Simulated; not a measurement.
Reactions of `C=CC(=C)Cl`.

Computed with an electronic-structure code on PBE0-D4/def2-TZVP structures; ΔE is electronic, products minus reactants. CCSD(T)/CBS is the MP2 limit (def2-TZVPP, def2-QZVPP) plus CCSD(T) − MP2 in def2-TZVPP, frozen cores. This one scheme is used for every species. def2 core potentials past Kr. For Te outer-core shells are correlated without core-valence functions, which leaves a few kJ/mol of doubt a bond. Each species was taken in one conformer, which may not be the lowest.

(1) Order these by ΔE at CCSD(T)/CBS, lowest first. (An estimate is asked.)
A. `C=CC(=C)Cl` + H₂Te → `C=CC(=C)[TeH]` + HCl
B. `C=CC(=C)Cl` + `S[Si](Cl)(Cl)Cl` → `C=CS[Si](Cl)(Cl)Cl` + `C=CCl`
C. `C=CC(=C)Cl` + silanol → `C=C(Cl)O[SiH3]` + ethylene

Largest T1 diagnostic: 0.012, for `C=C(Cl)O[SiH3]`.

Results:

(1) A (-25.5 kJ/mol), B (+40.6 kJ/mol), C (+60.0 kJ/mol).

Wall-clock times of runs on species here: MP2/def2-QZVPP single point (6 runs), 4.3 to 29 s each. They ran on 2 to 4 threads of various AMD EPYC and Arm Neoverse processors (where recorded), plus one NVIDIA H100 GPU for one of the runs. Some shared hosts and GPUs; development build.
